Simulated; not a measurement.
CH$_{6}$AlNSi, SMILES `[AlH2][CH]1N[SiH2]1`, relaxed with RKS PBE0-D4/def2-TZVP in the Gaussian-basis code of the program from a PBE-D4/def2-SVP geometry. The force threshold is 0.005 eV/Å; the program also tests the step.

The species carries charge 0 and has multiplicity 1.

Start:

```xyz
10

Al   -1.788   -0.480    0.171
C    -0.177    0.118   -0.723
N     1.070   -0.714   -0.750
Si    1.162    0.415    0.605
H    -3.015    0.550    0.237
H    -1.782   -1.859    0.984
H    -0.213    0.997   -1.407
H     1.664   -0.530   -1.569
H     1.153   -0.191    1.970
H     1.925    1.695    0.480
```

| step | energy (eV) | largest force (eV/Å) | largest move (Å) |
| --- | --- | --- | --- |
| 1 | -17089.7565 | 0.704 | 0.000 |
| 2 | -17089.7961 | 0.431 | 0.029 |
| 3 | -17089.8070 | 0.095 | 0.020 |
| 4 (rejected) | -17089.8064 | 0.241 | 0.052 |
| 5 | -17089.8094 | 0.042 | 0.025 |
| 6 | -17089.8112 | 0.068 | 0.066 |
| 7 | -17089.8118 | 0.035 | 0.048 |
| 8 | -17089.8119 | 0.041 | 0.017 |
| 9 | -17089.8122 | 0.012 | 0.013 |
| 10 | -17089.8122 | 0.016 | 0.020 |
| 11 | -17089.8122 | 0.003 | 0.009 |

End:

```xyz
10

Al   -1.809   -0.491    0.154
C    -0.181    0.172   -0.625
N     1.053   -0.697   -0.701
Si    1.206    0.437    0.589
H    -3.072    0.475    0.164
H    -1.821   -1.887    0.906
H    -0.213    1.017   -1.320
H     1.586   -0.567   -1.552
H     1.224   -0.116    1.958
H     2.026    1.657    0.426
```

Run time 48 s (2 threads of an Arm Neoverse V2 on a shared host); peak host memory 0.39 GiB.
